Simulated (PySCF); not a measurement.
Al2(mu-OMe)2(H)4 (C2H10Al2O2), SMILES C[O][AlH2].C[O][AlH2] (of the two monomers; the molecule is their bridged dimer), neutral, multiplicity 1.

Geometry optimised at PBE-D3(BJ)/def2-SVP. The isomer is the one that the SMILES or the coordinates give; other isomers of the formula were not compared.

Two levels are set side by side: PBE/def2-TZVP (PySCF) and PBE0/def2-TZVP (PySCF). Same geometry, gas phase. Differences are taken from unrounded values.

| quantity | PBE0 | PBE | PBE minus PBE0 |
|---|---|---|---|
| orbital gap (eV) | 7.24 | 5.15 | -2.09 |
| highest occupied level (eV) | -7.69 | -6.39 | 1.30 |
| lowest empty level (eV) | -0.45 | -1.24 | -0.79 |
| mean polarisability (bohr³) | 84.0 | 87.6 | 3.6 |

PBE's occupied levels lie high since its potential decays too fast outside the molecule; exact exchange lowers them and widens the gap. PBE's more diffuse valence density responds more strongly to a field. Differences between two approximate levels are no errors against the true value.

Rough cost on one machine, each run with all the roots and properties that it gave: PBE0 against PBE within a factor of 2.
